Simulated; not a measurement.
A nudged elastic band was laid between two geometries of FH₅O₄Ti (11 atoms, charge 0, multiplicity 1).

Computed with an electronic-structure code, RKS PBE0-D4/def2-SVP.

```yaml
movable_images: 7
climbing_image: yes
spring: 5.0 eV/Å²
optimiser: quadratic models (default)
start_path: through a guess of the saddle point
force_threshold: 0.03 eV/Å
iteration_limit: 60
end_points: relaxed
```

Image 0:

```xyz
11
Properties=species:S:1:pos:R:3
Ti -0.058 0.075 0.207
F -0.383 -0.161 1.945
O 1.665 -0.161 -0.375
H 1.858 -0.880 -0.985
O -0.976 1.362 -0.627
H -1.714 1.177 -1.217
O -0.815 -1.403 -0.423
H -1.220 -2.170 -0.009
O 1.167 1.772 1.166
H 2.011 1.458 0.804
H 1.173 1.527 2.101
```

Image 8:

```xyz
11
Properties=species:S:1:pos:R:3
Ti 0.277 0.298 -0.456
F -0.187 -0.406 2.787
O 1.669 -0.238 -1.429
H 2.110 -1.092 -1.466
O -0.724 1.388 -1.451
H -1.679 1.504 -1.453
O -0.640 -1.028 0.238
H -0.684 -1.108 1.215
O 0.839 1.132 1.095
H 1.454 1.864 1.205
H 0.274 0.282 2.302
```

(1) Which bonds break or form, and what moves?

(2) What energy profile does the band end with?

(3) What is the geometry of the highest image?

(4) What are the harmonic wavenumbers there?

The band took 28 iterations and of the order of 30 core-minutes.

## Answers

(1) Bonds broken: Ti1–F2, O9–H11. Bonds formed: F2–H11. FH5O4Ti becomes FH + H4O4Ti.

(2) The forces met the threshold. The highest image is number 4 of 0 to 8, 0.72 eV above the first end and 0.24 eV above the last; the last end lies 0.47 eV above the first. A vibrational analysis at the climbing image gives one clearly imaginary mode, 448i cm⁻¹: a first-order saddle point. The orbitals stay closed-shell, which can raise the energy where a bond breaks towards radicals; this wasn't checked here.

| image | path coordinate (Å) | energy (eV) | Ti1–F2 (Å) | O9–H11 (Å) | F2–H11 (Å) |
| --- | --- | --- | --- | --- | --- |
| 0 | 0.00 | 0.00 | 1.78 | 0.97 | 2.30 |
| 1 | 0.80 | 0.05 | 1.80 | 0.97 | 2.16 |
| 2 | 1.60 | 0.24 | 1.83 | 0.97 | 1.99 |
| 3 | 2.40 | 0.36 | 1.87 | 0.98 | 1.75 |
| 4 | 3.20 | 0.72 | 2.17 | 1.20 | 1.13 |
| 5 | 3.99 | 0.58 | 2.72 | 1.55 | 0.96 |
| 6 | 4.77 | 0.55 | 3.13 | 1.61 | 0.95 |
| 7 | 5.56 | 0.50 | 3.27 | 1.59 | 0.96 |
| 8 | 6.35 | 0.47 | 3.35 | 1.58 | 0.96 |

(3) 
```xyz
11
Properties=species:S:1:pos:R:3
Ti 0.172 0.130 0.007
F -0.659 0.283 2.007
O 1.365 -0.046 -1.289
H 1.860 -0.814 -1.592
O -1.025 1.247 -0.679
H -1.107 1.502 -1.603
O -0.401 -1.556 0.138
H -0.951 -1.764 0.905
O 1.339 0.978 1.374
H 1.767 1.835 1.283
H 0.349 0.804 2.038
```

(4) 448i, 69, 154, 167, 194, 210, 221, 235, 307, 349, 395, 414, 445, 514, 606, 633, 697, 738, 795, 813, 1041, 1263, 1889, 3884, 3931, 3935, 3943 cm⁻¹.

The run took 9.1 min on 4 threads of Arm Neoverse V1, on a shared host, peak memory 0.42 GiB.
